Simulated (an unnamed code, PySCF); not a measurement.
B(Cl)3(NH3) (BCl3H3N), SMILES ClB(Cl)Cl.N (of its parts, which are bonded in the computed structure), neutral, multiplicity 1.

Geometry optimised at PBE0-D3(BJ)/def2-SVP. The structure was generated by enumeration; whether it is a known compound was not checked.

Vertical ionisation energy (IE) and electron affinity (EA) in eV. Rows of orbital energies are one-electron estimates. Where ΔSCF, EOM or ADC give a negative EA the extra electron is unbound and the value depends on the basis.

```
level                                                                   IE     EA
-------------------------------------------------------------------  -----  -----
−ε(HOMO), −ε(LUMO), M06-2X/def2-TZVP (PySCF)                          9.41  -0.26
−ε(HOMO), −ε(LUMO), PBE/def2-TZVP (PySCF)                             6.63   1.12
ΔSCF, PBE0/def2-SVPD (unnamed code), final states of multiplicity 2 and 2  10.23  -0.49
ΔSCF, PBE/def2-SVPD (unnamed code), final states of multiplicity 2 and 2    9.73  -0.36
```

What vertical singlet–triplet gap does ΔSCF give with PBE0/def2-SVPD (unnamed code) and with PBE/def2-SVPD (unnamed code)? (Estimate from the structure and the level; the computed values follow.)

6.82 and 6.16 eV (triplet above singlet where positive).
